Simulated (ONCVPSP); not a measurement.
PBE ONCV dataset for Tm, fully relativistic all-electron reference.

The input file (ONCVPSP 4.0.1):

```
# ATOM AND REFERENCE CONFIGURATION
# atsym  z   nc   nv     iexc    psfile
  Tm 69.00   10    4        4      upf
#
#   n    l    f
    1    0    2.00
    2    0    2.00
    2    1    6.00
    3    0    2.00
    3    1    6.00
    3    2   10.00
    4    0    2.00
    4    1    6.00
    4    2   10.00
    4    3   13.00
    5    0    2.00
    5    1    6.00
    5    2    0.50
    6    0    1.50
#
# PSEUDOPOTENTIAL AND OPTIMIZATION
# lmax
    2
#
#   l,   rc,      ep,       ncon, nbas, qcut
    0    2.00    0.00    4    7    5.20
    1    2.10    0.00    4    8    5.50
    2    4.00    0.00    3    8    3.70
#
# LOCAL POTENTIAL
# lloc, lpopt,  rc(5),   dvloc0
    4    3    1.55    6.00
#
# VANDERBILT-KLEINMAN-BYLANDER PROJECTORs
# l, nproj, debl
    0    2    2.60
    1    2    3.70
    2    3    3.60
#
# MODEL CORE CHARGE
# icmod, fcfact, rcfact
    3    2.50    1.40
#
# LOG DERIVATIVE ANALYSIS
# epsh1, epsh2, depsh
   -3.00    5.00    0.02
#
# OUTPUT GRID
# rlmax, drl
    6.00    0.01
#
# TEST CONFIGURATIONS
# ncnf
    4
# nvcnf
#   n    l    f
    4
    5    0    2.00
    5    1    6.00
    5    2    0.00
    6    0    2.00
#
    4
    5    0    2.00
    5    1    6.00
    5    2    0.00
    6    0    1.00
#
    4
    5    0    2.00
    5    1    6.00
    5    2    0.00
    6    0    0.00
#
    4
    5    0    2.00
    5    1    6.00
    5    2    1.00
    6    0    0.00
#
```

Command:

```bash
oncvpspr.x < Tm.dat > Tm.out
```

Resulting log (shortened: citation, most of the input echo, consistency checks and plot data are left out):

```
ONCVPSP  (Optimized Norm-Conservinng Vanderbilt PSeudopotential)
relativistic version 4.0.1

#   n    l    f        energy (Ha)
    1    0    2.00    -2.1762647D+03
    2    0    2.00    -3.6694058D+02
    2    1    6.00    -3.1369121D+02    -3.4971526D+02
    3    0    2.00    -8.2459443D+01
    3    1    6.00    -6.7280876D+01    -7.4887842D+01
    3    2   10.00    -5.2717318D+01    -5.4379563D+01
    4    0    2.00    -1.6237435D+01
    4    1    6.00    -1.1476780D+01    -1.3193654D+01
    4    2   10.00    -6.1612239D+00    -6.4735451D+00
    4    3   13.00    -8.5915764D-02    -1.2984145D-01
    5    0    2.00    -1.9479552D+00
    5    1    6.00    -9.2033967D-01    -1.1293961D+00
    5    2    0.50    -2.5043781D-02    -3.1225370D-02
    6    0    1.50    -1.4143112D-01

Reference configufation results
  iterations    39
  all-electron total energy (Ha)   -1.35821083D+04

Begin loop to  construct optimized pseudo wave functions
and semi-local pseudopoentials for all angular momenta

Calculating optimized projector #   1

 for l=   0

    Fraction of norm inside rc  0.951544
    Optimizing pswf for qcut=   5.19 a_B^-1,  ecut=  13.48 Ha
    Residual kinetic energy error=  8.18D-05 Ha

    Energy error per electron        Cutoff
         Ha          eV             Ha
         0.01000     0.27211        6.82
         0.00100     0.02721       10.61
         0.00010     0.00272       13.83
         0.00001     0.00027       30.19

Calculating optimized projector #   2

 for l=   0

    Fraction of norm inside rc  0.048620
    Optimizing pswf for qcut=   5.19 a_B^-1,  ecut=  13.48 Ha
    Residual kinetic energy error=  6.45D-05 Ha

    Energy error per electron        Cutoff
         Ha          eV             Ha
         0.01000     0.27211        2.88
         0.00100     0.02721        9.51
         0.00010     0.00272       13.01
         0.00001     0.00027       29.63

   Wellstate for l =  1  n =  8 kap= -2
     eigenvalue =   2.7797
     asymptotic potential =   3.2797
     half-point radius =  4.2750

Calculating optimized projector #   1

 for l=   1

    Fraction of norm inside rc  0.864018
    Optimizing pswf for qcut=   5.51 a_B^-1,  ecut=  15.16 Ha
    Residual kinetic energy error=  6.14D-06 Ha

    Energy error per electron        Cutoff
         Ha          eV             Ha
         0.01000     0.27211        6.11
         0.00100     0.02721        7.86
         0.00010     0.00272        9.31
         0.00001     0.00027       13.93

Calculating optimized projector #   2

 for l=   1

    Fraction of norm inside rc  0.124244
    Optimizing pswf for qcut=   5.51 a_B^-1,  ecut=  15.16 Ha
    Residual kinetic energy error=  1.81D-04 Ha

    Energy error per electron        Cutoff
         Ha          eV             Ha
         0.01000     0.27211        6.53
         0.00100     0.02721        7.88
         0.00010     0.00272       21.17
         0.00001     0.00027       56.88

   Wellstate for l =  1  n =  8 kap=  1
     eigenvalue =   2.5706

Calculating optimized projector #   1

 for l=   1

    Fraction of norm inside rc  0.910521
    Optimizing pswf for qcut=   5.51 a_B^-1,  ecut=  15.16 Ha
    Residual kinetic energy error=  6.60D-07 Ha

    Energy error per electron        Cutoff
         Ha          eV             Ha
         0.01000     0.27211        7.39
         0.00100     0.02721        9.63
         0.00010     0.00272       11.44
         0.00001     0.00027       13.10

Calculating optimized projector #   2

 for l=   1

    Fraction of norm inside rc  0.135878
    Optimizing pswf for qcut=   5.51 a_B^-1,  ecut=  15.16 Ha
    Residual kinetic energy error=  1.00D-04 Ha

    Energy error per electron        Cutoff
         Ha          eV             Ha
         0.01000     0.27211        7.34
         0.00100     0.02721        9.33
         0.00010     0.00272       15.17
         0.00001     0.00027       55.65

   Wellstate for l =  2  n = 10 kap= -3
     eigenvalue =   3.5750
     asymptotic potential =   4.0750
     half-point radius =  6.4238

   Wellstate for l =  2  n = 13 kap= -3
     eigenvalue =   7.1750
     asymptotic potential =   7.6750
     half-point radius =  6.5674

Calculating optimized projector #   1

 for l=   2

    Fraction of norm inside rc  0.578432
    Optimizing pswf for qcut=   3.70 a_B^-1,  ecut=   6.84 Ha
    Residual kinetic energy error=  4.09D-07 Ha

    Energy error per electron        Cutoff
         Ha          eV             Ha
         0.01000     0.27211        3.26
         0.00100     0.02721        4.43
         0.00010     0.00272        5.18
         0.00001     0.00027        5.96

Calculating optimized projector #   2

 for l=   2

    Fraction of norm inside rc  0.210234
    Optimizing pswf for qcut=   3.70 a_B^-1,  ecut=   6.84 Ha
    Residual kinetic energy error=  7.04D-04 Ha

    Energy error per electron        Cutoff
         Ha          eV             Ha
         0.01000     0.27211        6.34
         0.00100     0.02721        7.32
         0.00010     0.00272       16.89
         0.00001     0.00027       43.27

Calculating optimized projector #   3

 for l=   2

    Fraction of norm inside rc  0.140320
    Optimizing pswf for qcut=   3.70 a_B^-1,  ecut=   6.84 Ha
    Residual kinetic energy error=  1.02D-01 Ha

    Energy error per electron        Cutoff
         Ha          eV             Ha
         0.01000     0.27211       19.73
         0.00100     0.02721       33.33
         0.00010     0.00272       67.32

   Wellstate for l =  2  n = 10 kap=  2
     eigenvalue =   3.5688

   Wellstate for l =  2  n = 13 kap=  2
     eigenvalue =   7.1656

Calculating optimized projector #   1

 for l=   2

    Fraction of norm inside rc  0.633840
    Optimizing pswf for qcut=   3.70 a_B^-1,  ecut=   6.84 Ha
    Residual kinetic energy error=  5.16D-07 Ha

    Energy error per electron        Cutoff
         Ha          eV             Ha
         0.01000     0.27211        3.37
         0.00100     0.02721        4.54
         0.00010     0.00272        5.26
         0.00001     0.00027        6.04

Calculating optimized projector #   2

 for l=   2

    Fraction of norm inside rc  0.211692
    Optimizing pswf for qcut=   3.70 a_B^-1,  ecut=   6.84 Ha
    Residual kinetic energy error=  7.06D-04 Ha

    Energy error per electron        Cutoff
         Ha          eV             Ha
         0.01000     0.27211        5.52
         0.00100     0.02721        7.29
         0.00010     0.00272       19.99
         0.00001     0.00027       38.79

Calculating optimized projector #   3

 for l=   2

    Fraction of norm inside rc  0.142098
    Optimizing pswf for qcut=   3.70 a_B^-1,  ecut=   6.84 Ha
    Residual kinetic energy error=  1.15D-01 Ha

    Energy error per electron        Cutoff
         Ha          eV             Ha
         0.01000     0.27211       21.28
         0.00100     0.02721       37.33
         0.00010     0.00272       78.97

Construct Vanderbilt / Kleinmman-Bylander projectors

B matrix Hermiticity error, ll=  0  kap= -1
   1   2    1.5435D-04

  Orthonormal projector coefficients -1.5868E+00  1.4140E+00

B matrix Hermiticity error, ll=  1  kap= -2
   1   2    3.4117D-04

  Orthonormal projector coefficients -1.7278E+00  9.8203E-01

B matrix Hermiticity error, ll=  1  kap=  1
   1   2    3.9306D-04

  Orthonormal projector coefficients -2.3922E+00  1.0289E+00

B matrix Hermiticity error, ll=  2  kap= -3
   1   2    1.2064D-04
   1   3   -1.3218D-04
   2   3    9.4682D-05

  Orthonormal projector coefficients  1.3153E+01  4.7076E+00 -6.1622E-01

B matrix Hermiticity error, ll=  2  kap=  2
   1   2    1.3046D-04
   1   3   -1.5005D-04
   2   3    9.5988D-05

  Orthonormal projector coefficients  4.4365E+00  1.1354E+00 -5.4502E-01

 Orthonormal scalar projector coefficients, l =  1
 -1.9429E+00  9.8228E-01  1.0116E-02 -1.0540E-03

 Orthonormal spin-orbit projector coefficients, l =  1
  5.2088E-01 -1.7284E-01  7.5649E-02 -1.1952E-02

 Orthonormal scalar projector coefficients, l =  2
  8.5202E+00  3.3538E+00  1.0285E+00 -5.5659E-01  1.1877E-02 -2.3800E-04

 Orthonormal spin-orbit projector coefficients, l =  2
  4.8468E+00  1.3826E+00 -1.2963E+00 -4.2119E-02 -8.3491E-03  4.4851E-03

Model core correction analysis
  based on d2Exc/dn_idn_j

d2excae - all-electron derivatives

   -2.225481D-02   -1.876232D-02   -3.587210D-03   -1.198229D-03
   -1.876234D-02   -1.871692D-02   -5.748028D-03   -2.342533D-03
   -3.587165D-03   -5.747931D-03   -1.500057D-02   -1.792159D-02
   -1.197997D-03   -2.341803D-03   -1.791938D-02   -2.559957D-02

d2excps - pseudofunction derivatives with no core correction

   -4.657088D-02   -3.336934D-02   -4.018389D-03   -2.710063D-03
   -3.337022D-02   -3.151545D-02   -7.664082D-03   -3.530727D-03
   -4.018046D-03   -7.664035D-03   -2.026834D-02   -2.214656D-02
   -2.710105D-03   -3.528978D-03   -2.214122D-02   -3.033800D-02

rms 2nd derivative error    8.954094E-03

rmatch, rhocmatch    1.1378    5.0381

Teter function model core charge with specified parameters

d2excps - pseudofunction derivatives with core correction

   -3.164935D-02   -2.561754D-02   -3.771004D-03   -1.871804D-03
   -2.561746D-02   -2.599355D-02   -7.305704D-03   -3.146506D-03
   -3.770728D-03   -7.305668D-03   -1.999741D-02   -2.201862D-02
   -1.871101D-03   -3.144709D-03   -2.201329D-02   -3.020121D-02

rms 2nd derivative error    4.486095E-03

Pseudoatom total energy  -35.061643

Diagnostic tests using Vanderbilt-Kleinman-Bylander pseudopotentials
  relativistic with J = L +/- 1/2 projectors

   l  kap   rcore       rmatch      e in        delta e    norm test   slope test

   0  -1   2.0085864   2.0695715  -1.9479552   0.0000017   1.0001760   1.0001684
   0  -1   2.0085864   2.0695715  -0.1414311   0.0000015   1.0000244   1.0000200

   1  -2   2.1070477   2.1710222  -0.9203397  -0.0000009   1.0000941   1.0001022
   1   1   2.1070477   2.1710222  -1.1293961   0.0000014   1.0001122   1.0001118
   1  -2   2.1070477   2.1710222   2.7796603   0.0000445   1.0001504   1.0001504
   1   1   2.1070477   2.1710222   2.7318514   0.0000359   1.0001441   1.0001441

   2  -3   4.0202799   4.1423443  -0.0250438  -0.0000026   0.9998713   0.9997714
   2   2   4.0202799   4.1423443  -0.0312254  -0.0000027   0.9998007   0.9997098
   2  -3   4.0202799   4.1423443   3.5749562  -0.0001070   0.9993948   0.9993948
run_diag_r: lschvkbbe ERROR   2   2   2  60  3.56560357E+00  3.97216393E+00
   2   2   4.0202799   4.1423443   3.5656036   0.4065604   0.0799314   0.4095087
   2  -3   4.0202799   4.1423443   7.1749562   0.5518705   1.7898768   1.7898768
   2   2   4.0202799   4.1423443   7.1664057   0.3795493   1.0873013   1.0873013

Diagnostic tests using Vanderbilt-Kleinman-Bylander pseudopotentials
  relativistic with scalar and spin-orbit non-local projectors

   l  kap   rcore       rmatch      e in        delta e    norm test   slope test

   0  -1   2.0085864   2.0695715  -1.9479552   0.0000017   1.0001760   1.0001684
   0  -1   2.0085864   2.0695715  -0.1414311   0.0000015   1.0000244   1.0000200

   1  -2   2.1070477   2.1710222  -0.9203397   0.0000027   1.0000808   1.0000922
   1   1   2.1070477   2.1710222  -1.1293961   0.0000094   1.0000889   1.0000938
   1  -2   2.1070477   2.1710222   2.7796603   0.0002224   1.0001582   1.0001582
   1   1   2.1070477   2.1710222   2.7318514   0.0001858   1.0001582   1.0001582

   2  -3   4.0202799   4.1423443  -0.0250438  -0.0024112   0.9939326   0.9174102
   2   2   4.0202799   4.1423443  -0.0312254   0.0040994   1.0037927   1.1289336
   2  -3   4.0202799   4.1423443   3.5749562  -0.0001600   0.9994610   0.9994610
run_diag_r: lschvkbbe ERROR   2   2   2  60  3.56560357E+00  3.97216393E+00
   2   2   4.0202799   4.1423443   3.5656036   0.4065604   0.0799153   0.4092472
   2  -3   4.0202799   4.1423443   7.1749562   0.5519041   1.7899936   1.7899936
   2   2   4.0202799   4.1423443   7.1664057   0.3797350   1.0872523   1.0872523

Ghost test for J = L + 1/2

 Testing for bound ghosts
   n   l    E NL Schr. Eq   E Basis Diag.   E Cutoff

   1   0       -1.947953       -1.947939     47.21
   2   0       -0.141430       -0.095140     47.21

   2   1       -0.920341       -0.920326     68.49

   3   2       -0.025046       -0.023562     27.40

 Testing for highly-localized positive-energy ghosts
       l    <radius>/rc     E Basis Diag.   E Cutoff

       2        0.498243        7.638511     27.40  WARNING - GHOST(+)

       2        0.653743       22.565026     27.40  WARNING - GHOST(+)

Ghost test for J = L - 1/2

 Testing for bound ghosts
   n   l    E NL Schr. Eq   E Basis Diag.   E Cutoff

   1   0       -1.947953       -1.947939     47.21
   2   0       -0.141430       -0.095140     47.21

   2   1       -1.129395       -1.129388     68.49

   3   2       -0.031228       -0.030181     27.40

 Testing for highly-localized positive-energy ghosts
       l    <radius>/rc     E Basis Diag.   E Cutoff

       2        0.616634        7.410259     27.40  WARNING - GHOST(+)

Test configuration 0

   n   l kap    f        eae           eps        diff
   1   0  -1  2.0000-2176.26467917
   2   0  -1  2.0000 -366.94057733
   2   1  -2  4.0000 -313.69120529
   2   1   1  2.0000 -349.71526092
   3   0  -1  2.0000  -82.45944308
   3   1  -2  4.0000  -67.28087613
   3   1   1  2.0000  -74.88784218
   3   2  -3  6.0000  -52.71731773
   3   2   2  4.0000  -54.37956348
   4   0  -1  2.0000  -16.23743508
   4   1  -2  4.0000  -11.47677979
   4   1   1  2.0000  -13.19365359
   4   2  -3  6.0000   -6.16122389
   4   2   2  4.0000   -6.47354506
   4   3  -4  7.4286   -0.08591576
   4   3   3  5.5714   -0.12984145
   5   0  -1  2.0000   -1.94795515   -1.94795350    1.66E-06
   5   1  -2  4.0000   -0.92033967   -0.92034061   -9.40E-07
   5   1   1  2.0000   -1.12939612   -1.12939474    1.38E-06
   5   2  -3  0.3000   -0.02504378   -0.02504639   -2.61E-06
   5   2   2  0.2000   -0.03122537   -0.03122812   -2.75E-06
   6   0  -1  1.5000   -0.14143112   -0.14142963    1.49E-06

    Total energies and differences
      AE_ref= -1.35821083E+04  AE_tst= -1.35821083E+04  dif=  0.00E+00
      PS_ref= -3.50616434E+01  PS_tst= -3.50616434E+01  dif= -5.19E-13
      PSP excitation error=  5.19E-13

Test configuration 1

   n   l kap    f        eae           eps        diff
   1   0  -1  2.0000-2176.27137391
   2   0  -1  2.0000 -366.94832376
   2   1  -2  4.0000 -313.69894441
   2   1   1  2.0000 -349.72294932
   3   0  -1  2.0000  -82.46687114
   3   1  -2  4.0000  -67.28830524
   3   1   1  2.0000  -74.89528068
   3   2  -3  6.0000  -52.72484026
   3   2   2  4.0000  -54.38709485
   4   0  -1  2.0000  -16.24512798
   4   1  -2  4.0000  -11.48461661
   4   1   1  2.0000  -13.20138910
   4   2  -3  6.0000   -6.16927233
   4   2   2  4.0000   -6.48154905
   4   3  -4  7.4286   -0.09433340
   4   3   3  5.5714   -0.13826955
   5   0  -1  2.0000   -1.95780847   -1.95493070    2.88E-03
   5   1  -2  4.0000   -0.92892886   -0.92692452    2.00E-03
   5   1   1  2.0000   -1.13854938   -1.13633129    2.22E-03
   5   2  -3  0.0000   -0.02665999   -0.02665999    0.00E+00
   5   2   2  0.0000   -0.03337602   -0.03337602    0.00E+00
   6   0  -1  2.0000   -0.14247591   -0.14261443   -1.39E-04

    Total energies and differences
      AE_ref= -1.35821083E+04  AE_tst= -1.35821648E+04  dif= -5.65E-02
      PS_ref= -3.50616434E+01  PS_tst= -3.51186198E+01  dif= -5.70E-02
      PSP excitation error=  4.70E-04

Test configuration 2

psatom_r: WARNING lschvkbb convergence error n,l,kap,iter=   3   2  -3

ea(ii),et,emin,emax -2.714632E-02 -2.986095E-02 -2.986095E-02 -2.986095E-02

psatom_r: WARNING lschvkbb convergence error n,l,kap,iter=   2   1  -2

ea(ii),et,emin,emax -9.269981E-01 -8.342983E-01 -8.342983E-01 -8.342983E-01

psatom_r: WARNING lschvkbb convergence error n,l,kap,iter=   3   2  -3

ea(ii),et,emin,emax -2.714632E-02 -2.443169E-02 -2.443169E-02 -2.443169E-02

psatom_r: WARNING lschvkbb convergence error n,l,kap,iter=   2   0  -1

ea(ii),et,emin,emax -1.462696E-01 -1.316426E-01 -1.316426E-01 -1.316426E-01
run_config_r: WARNING for fully non-local PS atom,
 WARNING no output for configuration 3

Test configuration 3

psatom_r: WARNING lschvkbb convergence error n,l,kap,iter=   3   2  -3

ea(ii),et,emin,emax -2.504639E-02 -2.755103E-02 -2.755103E-02 -2.755103E-02

psatom_r: WARNING lschvkbb convergence error n,l,kap,iter=   2   1  -2

ea(ii),et,emin,emax -9.261248E-01 -8.335124E-01 -8.335124E-01 -8.335124E-01

psatom_r: WARNING lschvkbb convergence error n,l,kap,iter=   3   2  -3

ea(ii),et,emin,emax -2.504639E-02 -2.254175E-02 -2.254175E-02 -2.254175E-02

psatom_r: WARNING lschvkbb convergence error n,l,kap,iter=   2   0  -1

ea(ii),et,emin,emax -1.455220E-01 -1.309698E-01 -1.309698E-01 -1.309698E-01
run_config_r: WARNING for fully non-local PS atom,
 WARNING no output for configuration 4

Test configuration 4

psatom_r: WARNING lschvkbb convergence error n,l,kap,iter=   3   2  -3

ea(ii),et,emin,emax -2.707841E-02 -2.978625E-02 -2.978625E-02 -2.978625E-02

psatom_r: WARNING lschvkbb convergence error n,l,kap,iter=   2   1  -2

ea(ii),et,emin,emax -9.264858E-01 -8.338372E-01 -8.338372E-01 -8.338372E-01

psatom_r: WARNING lschvkbb convergence error n,l,kap,iter=   3   2  -3

ea(ii),et,emin,emax -2.707841E-02 -2.437057E-02 -2.437057E-02 -2.437057E-02

psatom_r: WARNING lschvkbb convergence error n,l,kap,iter=   2   0  -1

ea(ii),et,emin,emax -1.461390E-01 -1.315251E-01 -1.315251E-01 -1.315251E-01
run_config_r: WARNING for fully non-local PS atom,
 WARNING no output for configuration 5
```

The run took about 11 s on one core of a shared server CPU.
